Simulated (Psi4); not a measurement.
Intermolecular potential of C3H6O ··· O2S (SMILES CC(C)=O and O=S=O). Monomers: optimised at B3LYP-D3(BJ) (def2-TZVP), held rigid. Orientation: a higher rigid-body minimum at GFN2-xTB. The monomers approach along the line of their centres of mass (distance R); nothing else relaxes.

Geometry at R = 3.17 Å (first 10 atoms: monomer A):
```
13

C     -1.2837     0.1061     0.1336
C      0.1153     0.6195    -0.1262
C      1.2283    -0.4036    -0.0727
O      0.3323     1.7847    -0.3641
H     -1.3338    -0.3780     1.1122
H     -1.5486    -0.6521    -0.6079
H     -1.9966     0.9258     0.0906
H      2.1822     0.0704    -0.2907
H      1.2644    -0.8675     0.9164
H      1.0400    -1.2053    -0.7912
O      2.7010     1.7281    -2.0358
S      1.4705     2.4346    -2.2733
O      0.5016     1.8605    -3.1685
```

Levels: PBE/def2-TZVP, counterpoise-corrected (Psi4); PBE-D3(BJ)/def2-TZVP, counterpoise-corrected (Psi4); SAPT0/jun-cc-pVDZ, frozen core (Psi4).

Interaction energies in kcal/mol; the last columns give the difference from SAPT0:

| R / Å | PBE/def2-TZVP | PBE-D3(BJ)/def2-TZVP | SAPT0/jun-cc-pVDZ | PBE/def2-TZVP − SAPT0/jun-cc-pVDZ | PBE-D3(BJ)/def2-TZVP − SAPT0/jun-cc-pVDZ |
|---|---|---|---|---|---|
| 2.98 | 5.27 | 2.88 | -1.20 | 6.48 | 4.09 |
| 3.17 | -0.11 | -2.32 | -5.05 | 4.94 | 2.73 |
| 3.41 | -2.98 | -4.89 | -7.03 | 4.05 | 2.14 |
| 3.57 | -3.59 | -5.29 | -7.22 | 3.63 | 1.93 |
| 3.87 | -3.54 | -4.87 | -6.43 | 2.89 | 1.56 |
| 4.18 | -2.93 | -3.93 | -5.15 | 2.22 | 1.22 |
| 4.69 | -1.93 | -2.52 | -3.36 | 1.44 | 0.85 |
| 5.36 | -1.08 | -1.37 | -1.95 | 0.87 | 0.59 |
| 6.37 | -0.51 | -0.62 | -0.97 | 0.46 | 0.35 |
| 7.69 | -0.25 | -0.28 | -0.46 | 0.21 | 0.18 |

PBE/def2-TZVP is furthest from SAPT0/jun-cc-pVDZ at 2.98 (6.48 kcal/mol, above); its mean absolute difference over the points is 2.72 kcal/mol.

PBE-D3(BJ)/def2-TZVP is furthest from SAPT0/jun-cc-pVDZ at 2.98 (4.09 kcal/mol, above); its mean absolute difference over the points is 1.56 kcal/mol.
